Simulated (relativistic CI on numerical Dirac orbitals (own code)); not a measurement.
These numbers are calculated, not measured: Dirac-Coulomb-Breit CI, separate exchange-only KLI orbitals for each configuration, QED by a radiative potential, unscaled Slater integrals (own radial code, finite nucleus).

Configurations in the expansion (outside the closed core [Ar] 3d10): 4s2 4p6 4d7, 4s2 4p6 4d6 4f, 4s2 4p5 4d8, 4s2 4p5 4d7 4f, 4s 4p6 4d8, 4s 4p6 4d7 4f, 4s2 4p6 4d6 5s, 4s2 4p6 4d5 4f 5s, 4s2 4p6 4d6 5p, 4s2 4p5 4d7 5s, 4s2 4p6 4d6 5f, 4p6 4d8 4f, 4s2 4p6 4d5 5s 5p, 4s2 4p6 4d6 6s, 4s 4p6 4d7 5s, 4p6 4d9, 4p5 4d10, 4p5 4d9 4f, 4s2 4p6 4d5 5s2, 4s2 4p6 4d4 4f 5s2, 4s2 4p5 4d5 4f 5s2, 4s 4p6 4d5 4f 5s2, 4p6 4d8 5s, 4p5 4d9 5s, 4p5 4d8 4f 5s, 4p6 4d7 5s2, 4p6 4d6 4f 5s2, 4p5 4d8 5s2, 4p5 4d7 4f 5s2. Double excitations out of closed p, d and f shells are left out; levels of such configurations are missing from the list, as are those of other unlisted configurations, and high levels can miss mixing partners.

At this charge energies of transitions that change n are usually good to better than 1 %, and those within a shell (Δn = 0) to a few per cent.

Outline of the computed level scheme of Cf LVI. Lowest level of each configuration: 4s2 4p6 4d7 4F_9/2 at 0.000 eV; 4s2 4p6 4d6 4f 4G°_9/2 at 307.375 eV; 4s2 4p5 4d8 4G°_11/2 at 339.072 eV.

Some strong electric-dipole decays among the lowest 45 levels: 4s2 4p6 4d6 4f 4G°_11/2 → 4s2 4p6 4d7 4F_9/2 (5.5e+11 s⁻¹); 4s2 4p6 4d6 4f 4D°_3/2 → 4s2 4p6 4d7 2P_3/2 (3.1e+11 s⁻¹); 4s2 4p6 4d6 4f 2F°_5/2 → 4s2 4p6 4d7 2D_5/2 (7.7e+10 s⁻¹); 4s2 4p6 4d6 4f 4D°_3/2 → 4s2 4p6 4d7 2D_5/2 (5.1e+10 s⁻¹); 4s2 4p5 4d8 4G°_11/2 → 4s2 4p6 4d7 4F_9/2 (4.1e+10 s⁻¹); 4s2 4p6 4d6 4f 4F°_9/2 → 4s2 4p6 4d7 4F_9/2 (1.4e+10 s⁻¹); 4s2 4p6 4d6 4f 4F°_9/2 → 4s2 4p6 4d7 4F_9/2 (1.1e+10 s⁻¹); 4s2 4p6 4d6 4f 2F°_7/2 → 4s2 4p6 4d7 4F_9/2 (7.1e+09 s⁻¹).

LS names give the leading component of a level, which can be under half, so a name can repeat, a term be missing and a line seem to break the LS rules.

Time and hardware: the calculation behind this took 12 s (wall time) on one thread of Arm Neoverse V2. The host was shared, so the time is rough.
